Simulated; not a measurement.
Exchange energies: the exact (Fock) value of the Kohn-Sham orbitals and density-functional approximations, in hartree. Species: Mn+ [Ar] 3d5 4s1; Ag6+ [Kr] 4d5; Mn [Ar] 3d5 4s2; Te+ [Kr] 4d10 5s2 5p3; Cm3+ [Rn] 5f7. Method: non-relativistic Kohn-Sham, exchange-only B88, spin-polarised, spherical densities, point nucleus; computed with a radial shooting solver on a logarithmic mesh with Libxc functionals. Every spin shell is full or empty, so the densities are truly spherical. Functionals are evaluated on that one density, not self-consistently.

| functional | Mn+ | Ag6+ | Mn | Te+ | Cm3+ |
|---|---|---|---|---|---|
| exact | -50.7540 | -141.071 | -50.8485 | -168.555 | -461.895 |
| LDA | -47.493 | -133.87 | -47.591 | -160.48 | -445.67 |
| PBE | -50.613 | -140.37 | -50.727 | -167.82 | -460.32 |
| revPBE | -50.754 | -140.60 | -50.865 | -168.05 | -460.66 |
| RPBE | -50.804 | -140.68 | -50.917 | -168.14 | -460.79 |
| OPTX | -51.074 | -142.64 | -51.175 | -170.68 | -471.59 |
| G96 | -50.966 | -141.48 | -51.064 | -169.13 | -464.06 |
| EV93 | -51.089 | -140.70 | -51.208 | -168.00 | -459.30 |
| revTPSS | -50.508 | -139.74 | -50.610 | -166.98 | -457.76 |
| SCAN | -50.965 | -141.30 | -51.056 | -168.82 | -461.91 |
| Tao-Mo | -50.624 | -139.90 | -50.731 | -167.17 | -458.04 |
| TASK | -49.412 | -137.88 | -49.465 | -164.82 | -454.07 |
| MVS | -50.774 | -141.12 | -50.865 | -168.66 | -462.05 |

Timing: 5 timed runs behind this took 0.24 to 0.45 s of wall time each (median 0.27 s), on one thread (processor not recorded).
